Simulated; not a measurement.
Reactions of CH5InO2, SMILES `[CH3][In]([OH])[OH]`.

Gas-phase electronic energies from the program, PBE0-D4/def2-TZVP geometries. CCSD(T)/CBS adds triple-zeta CCSD(T) − MP2 to the extrapolated MP2 energy (def2 sets, frozen cores). Double bonds are as drawn, so ΔE can hold a change between cis and trans. Functionals use def2-TZVPP. B3LYP here is the variant with VWN-RPA as its local correlation; programs differ in this. Elements past krypton have def2 core potentials. For Br, Ga, In, Sn outer-core shells are correlated without core-valence functions, which leaves a few kJ/mol of doubt a bond. Scalar relativity is left out up to krypton. One conformer a species, not always the lowest.

```
                                                                                               reaction  PBE-D4 (kcal/mol)  B3LYP-D4 (kcal/mol)  ωB97M-V (kcal/mol)  B2PLYP (kcal/mol)  CCSD(T)/CBS(def2) (kcal/mol)
                             `[CH3][In]([OH])[OH]` + `CC(C)C(C)S` → `[OH][In]([OH])[SH]` + `CC(C)C(C)C`              -22.7                -23.6               -23.5              -23.7                         -23.1
                            `[CH3][In]([OH])[OH]` + `BrC[SiH2]Br` → `[OH][In]([OH])[Br]` + `C[SiH2]CBr`               -9.0                -10.1                -9.8               -9.7                          -9.0
         `[CH3][In]([OH])[OH]` + `[SiH3][SiH2][CH2][GaH2]` → `[CH3][In]([OH])[GaH2]` + `OC[SiH2][SiH3]`               18.3                 19.3                20.9               21.3                          24.0
                                        `[CH3][In]([OH])[OH]` + `CCCF` → `C[CH2][In]([OH])[OH]` + `CCF`                3.1                  3.3                 4.2                3.6                           3.5
                                 `[CH3][In]([OH])[OH]` + `C=C(O)CO` → `[OH][In]([OH])[OH]` + `C=C(C)CO`               -7.9                 -9.5                -9.1              -10.5                         -11.8
            `[CH3][In]([OH])[OH]` + `[Cl][Ga]([Cl])[Br]` → `[CH3][In]([OH])[Br]` + `[OH][Ga]([Cl])[Cl]`              -10.8                -11.5               -11.8              -11.9                         -11.4
                                  `[CH3][In]([OH])[OH]` + `O/C=C\Cl` → `[OH][In]([OH])[Cl]` + `C/C=C/O`              -28.4                -30.8               -31.0              -31.3                         -30.8
                                    `[CH3][In]([OH])[OH]` + `BCB(C)F` → `[OH][In]([OH])[F]` + `BCB(C)C`               20.7                 21.7                22.2               22.5                          21.7
`[CH3][In]([OH])[OH]` + `C[O][Sn]([SH])([Cl])[Cl]` → `C[O][In]([OH])[OH]` + `[CH3][Sn]([SH])([Cl])[Cl]`                0.4                  0.4                 0.6                0.1                           0.1
                              `[CH3][In]([OH])[OH]` + `N[SiH](F)Cl` → `C[Si](N)(F)Cl` + `[OH][InH][OH]`               -6.6                 -6.6                -7.3               -5.2                          -5.2
```

Largest T1 diagnostic: 0.017, for `[OH][In]([OH])[F]`.

Wall times of runs on species here (4 to 20 atoms): PBE-D4/def2-TZVPP single point (31 runs), 1.3 to 11 s each on 2 to 4 threads, plus one NVIDIA H100 GPU for 3 of the runs; PBE0-D4/def2-TZVPP single point (31 runs), 1.6 to 11 s each on 2 to 4 threads, plus one NVIDIA H100 GPU for 3 of the runs; B97M-V/def2-TZVPP single point (20 runs), 3.7 to 20 s each on 2 to 4 threads, plus one NVIDIA H100 GPU for 2 of the runs; wB97M-V/def2-TZVPP single point (31 runs), 4.8 to 27 s each on 2 to 4 threads, plus one NVIDIA H100 GPU for 3 of the runs; CCSD(T)/def2-TZVPP single point (31 runs), 3 s to 15 min each on 2 to 4 threads, plus one NVIDIA H100 GPU for 9 of the runs; PBE0-D4/def2-TZVP vibrational analysis (18 runs), 30 s to 4.6 min each on 2 to 4 threads, plus one NVIDIA H100 GPU for 2 of the runs. They ran on various AMD EPYC, Arm Neoverse and Intel Xeon processors (where recorded). Some hosts and some GPUs were shared, so the times are rough. The program was a development build.
